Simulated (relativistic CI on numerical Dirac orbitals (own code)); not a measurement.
**Level scheme of Pa XIX**

Method of calculation: Dirac-Coulomb-Breit CI, orbitals from a KLI potential per configuration, model QED, unscaled Slater integrals (own radial code, finite nucleus).

Configuration list (outside the closed core [Kr] 4d10 4f14): 5s²5p⁶5d⁵, 5s²5p⁶5d⁴5f, 5s²5p⁵5d⁶, 5s²5p⁶5d⁴6s, 5s²5p⁶5d⁴5g, 5s5p⁶5d⁶, 5s²5p⁶5d⁴6p, 5s²5p⁵5d⁵5f, 5s²5p⁶5d³5f6s, 5s²5p⁶5d³6s6p, 5s²5p⁶5d⁴6d, 5s²5p⁵5d⁵5g, 5s5p⁶5d⁵5f, 5s²5p⁶5d⁴7s, 5s²5p⁶5d³6s², 5s²5p⁶5d²5f6s², 5s²5p⁶5d²5g6s², 5s²5p⁶5d²6s²6p, 5p⁶5d⁷, 5p⁵5d⁸, 5s²5p⁶5d³6p², 5s²5p⁶5d²5f6p², 5s²5p⁶5d²6s6p², 5s²5p⁶5d²5g6p², 5s²5p⁶5d²6p³. Double excitations out of closed p, d and f shells are left out; levels of such configurations are missing from the list, as are those of other unlisted configurations, and high levels can miss mixing partners. These lack a partner that the ground configuration has and come out too high: 5s²5p⁵5d⁵5f, 5s²5p⁵5d⁵5g.

The lowest level is 5s²5p⁶5d⁵ ⁴P5/2, with 29 % of that term; Hund's rules for 5s²5p⁶5d⁵ give ⁶S with J = 5/2, of which the calculation keeps J, while another term leads.

```csv
No.,Configuration,Term,J,E (eV),%,Landé g
1,5s²5p⁶5d⁵,⁴P,5/2,0.000,29,1.433
2,5s²5p⁶5d⁵,⁶S,5/2,6.048,38,1.310
3,5s²5p⁶5d⁵,⁴G,7/2,8.804,38,1.158
4,5s²5p⁶5d⁵,⁴D,3/2,9.211,43,1.212
5,5s²5p⁶5d⁵,⁴G,11/2,9.238,39,1.126
6,5s²5p⁶5d⁵,⁴G,9/2,10.148,38,1.148
7,5s²5p⁶5d⁵,⁴D,5/2,10.765,35,1.143
8,5s²5p⁶5d⁵,⁴P,1/2,11.348,47,1.780
9,5s²5p⁶5d⁵,²F,7/2,11.993,37,1.094
10,5s²5p⁶5d⁵,²D,5/2,15.052,33,1.252
11,5s²5p⁶5d⁵,²D,3/2,15.282,53,0.781
12,5s²5p⁶5d⁵,⁴D,7/2,16.478,51,1.219
13,5s²5p⁶5d⁵,²I,11/2,16.697,52,1.083
14,5s²5p⁶5d⁵,⁴G,9/2,17.219,53,1.147
15,5s²5p⁶5d⁵,⁴D,1/2,17.869,73,0.595
16,5s²5p⁶5d⁵,²I,13/2,17.953,99,1.075
17,5s²5p⁶5d⁵,⁴P,3/2,18.651,53,1.197
18,5s²5p⁶5d⁵,²F,5/2,18.706,42,1.015
19,5s²5p⁶5d⁵,²H,9/2,20.211,51,1.112
20,5s²5p⁶5d⁵,²G,7/2,20.425,60,0.992
21,5s²5p⁶5d⁵,⁴F,5/2,21.005,61,1.047
22,5s²5p⁶5d⁵,²D,3/2,21.334,87,0.841
23,5s²5p⁶5d⁵,⁴P,1/2,22.470,36,1.837
24,5s²5p⁶5d⁵,²G,7/2,22.553,42,1.051
25,5s²5p⁶5d⁵,²G,9/2,24.178,71,1.105
26,5s²5p⁶5d⁵,⁴P,5/2,25.539,36,1.262
27,5s²5p⁶5d⁵,⁴F,7/2,27.490,31,1.196
28,5s²5p⁶5d⁵,²P,3/2,27.591,63,1.156
29,5s²5p⁶5d⁵,²H,11/2,27.982,59,1.074
30,5s²5p⁶5d⁵,²D,5/2,28.144,67,1.139
31,5s²5p⁶5d⁵,²D,3/2,28.496,27,0.995
32,5s²5p⁶5d⁵,²G,9/2,29.623,63,1.117
33,5s²5p⁶5d⁵,²D,5/2,30.691,65,1.114
34,5s²5p⁶5d⁵,²G,7/2,31.238,59,0.994
35,5s²5p⁶5d⁵,²P,1/2,33.367,63,1.118
36,5s²5p⁶5d⁵,²D,3/2,37.093,76,0.872
37,5s²5p⁶5d⁵,²D,5/2,39.011,52,1.159
38,5d⁴(3P)6s,⁴P,1/2,96.770,44,2.363
39,5p⁵5d⁶(5D),⁶F°,11/2,101.472,53,1.346
40,5d⁴(5D)6s,⁶D,3/2,103.211,60,1.760
41,5p⁵5d⁶(3P),⁴D°,7/2,103.514,38,1.335
42,5p⁵5d⁶(3P),⁴P°,5/2,103.548,33,1.334
43,5p⁵5d⁶(3F),⁴F°,9/2,104.355,40,1.330
44,5d⁴(5D)6s,⁴D,1/2,104.825,38,1.160
45,5d⁴(5D)6s,⁶D,5/2,105.975,56,1.475
46,5d⁴(3F)6s,⁴F,9/2,106.560,33,1.232
47,5p⁵5d⁶(1D),²P°,1/2,106.620,35,1.320
48,5d⁴(3F)6s,⁴F,7/2,106.687,24,1.183
49,5p⁵5d⁶(5D),⁶P°,5/2,107.364,15,1.327
50,5d⁴(5D)6s,⁴D,3/2,107.657,46,1.031
51,5s²5p⁶5d⁴6s,²G,7/2,107.784,24,1.106
52,5p⁵5d⁶(5D),⁶P°,3/2,108.573,24,1.825
53,5d⁴(3F)6s,²F,5/2,108.577,25,0.991
54,5p⁵5d⁶(3P),⁴D°,7/2,108.974,33,1.265
55,5p⁵5d⁶(5D),⁶F°,9/2,108.985,56,1.387
56,5p⁵5d⁶(5D),⁶F°,11/2,109.948,32,1.227
57,5p⁵5d⁶(3P),²P°,3/2,110.123,30,1.489
58,5p⁵5d⁶(5D),⁶D°,7/2,110.453,23,1.369
59,5p⁵5d⁶(3G),⁴H°,13/2,110.870,70,1.190
60,5s²5p⁵5d⁶,⁴F°,5/2,111.000,15,1.198
61,5d⁴(3P)5f,⁴G°,5/2,111.585,19,1.039
62,5p⁵5d⁶(3G),⁴F°,3/2,111.603,27,0.989
63,5p⁵5d⁶(3H),⁴H°,9/2,112.097,23,1.157
64,5p⁵5d⁶(3G),²F°,7/2,112.302,34,1.128
65,5d⁴(5D)6s,⁶D,1/2,112.960,39,2.233
66,5p⁵5d⁶(5D),⁴P°,1/2,113.112,28,1.709
67,5d⁴(5D)6s,⁶D,9/2,113.159,39,1.244
68,5d⁴(5D)6s,⁶D,5/2,113.241,32,1.332
69,5p⁵5d⁶(1G),²F°,5/2,113.435,17,0.973
70,5p⁵5d⁶(3H),⁴I°,15/2,113.556,76,1.169
```

Energies count from the lowest computed level; ° marks odd parity. Percentages are summed over parent terms; the parents shown are those of the largest component, closed shells are left out there.

The mean weight of the leading LS term, summed over parents, in these 70 levels is 44 %, and that of the leading jj configuration (from the same eigenvectors) 84 %, so jj coupling describes them better and the LS labels are nominal.

At this charge energies of transitions that change n are usually good to better than 1 %, and those within a shell (Δn = 0) to a few per cent. Terms inside the open d or f shell come out 10 to 20 % too wide with unscaled integrals.

LS names give the leading component of a level, which can be under half, so a name can repeat, a term be missing and a line seem to break the LS rules.

Cost: the calculation behind this took 13 s of wall time on one thread of Intel Xeon 6975P-C (Granite Rapids). The host was shared, so the time is rough.
